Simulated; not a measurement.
All-electron atom: Md in [Rn] 5f13 7s2.

Calculated with a radial shooting solver on a logarithmic mesh with Libxc functionals: Dirac Kohn-Sham, PBEsol, spin-unpolarised, spherical densities, point nucleus; open shells fill j = l - 1/2 first.

Energy parts (eV):
part                       energy
total                  -975519.73
kinetic                1275347.97
electron-nucleus      -2594385.91
Hartree                 358875.45
exchange-correlation    -15357.25

Orbitals (lengths in bohr, moments of r in powers of bohr; r(90%) holds 90 % of the orbital's charge):
| orbital | occ. | eigenvalue (eV) | r(90%) | small-component weight |
|---|---|---|---|---|
| 1s1/2 | 2 | -146196.4 | 0.0221 | 1.60e-01 |
| 2s1/2 | 2 | -28321.00 | 0.0775 | 3.84e-02 |
| 2p1/2 | 2 | -27370.06 | 0.0665 | 3.85e-02 |
| 2p3/2 | 4 | -21203.06 | 0.0819 | 3.11e-02 |
| 3s1/2 | 2 | -7350.590 | 0.188 | 1.33e-02 |
| 3p1/2 | 2 | -6922.067 | 0.181 | 1.33e-02 |
| 3p3/2 | 4 | -5466.376 | 0.209 | 1.11e-02 |
| 3d3/2 | 4 | -4821.028 | 0.186 | 1.10e-02 |
| 3d5/2 | 6 | -4544.145 | 0.194 | 1.05e-02 |
| 4s1/2 | 2 | -1967.475 | 0.393 | 5.02e-03 |
| 4p1/2 | 2 | -1770.043 | 0.393 | 4.91e-03 |
| 4p3/2 | 4 | -1372.992 | 0.448 | 4.06e-03 |
| 4d3/2 | 4 | -1069.703 | 0.449 | 3.85e-03 |
| 4d5/2 | 6 | -999.7988 | 0.464 | 3.66e-03 |
| 4f5/2 | 6 | -599.9705 | 0.456 | 3.31e-03 |
| 4f7/2 | 8 | -580.4342 | 0.463 | 3.23e-03 |
| 5s1/2 | 2 | -452.6189 | 0.784 | 1.76e-03 |
| 5p1/2 | 2 | -370.9845 | 0.813 | 1.65e-03 |
| 5p3/2 | 4 | -267.0544 | 0.930 | 1.33e-03 |
| 5d3/2 | 4 | -149.7916 | 1.04 | 1.10e-03 |
| 5d5/2 | 6 | -134.5286 | 1.08 | 1.03e-03 |
| 6s1/2 | 2 | -61.6761 | 1.75 | 4.21e-04 |
| 6p1/2 | 2 | -37.5223 | 1.99 | 3.34e-04 |
| 6p3/2 | 4 | -21.9530 | 2.46 | 2.21e-04 |
| 5f5/2 | 6 | -6.4059 | 1.73 | 5.50e-04 |
| 5f7/2 | 7 | -4.2695 | 1.83 | 5.16e-04 |
| 7s1/2 | 2 | -4.1357 | 5.63 | 3.77e-05 |

The highest occupied level is 7s1/2 at -4.136 eV. The density falls to 0.001 e/bohr^3 at r = 4.98 bohr.

Cost: the calculation behind this took 0.33 s (wall time) on one thread (processor not recorded).
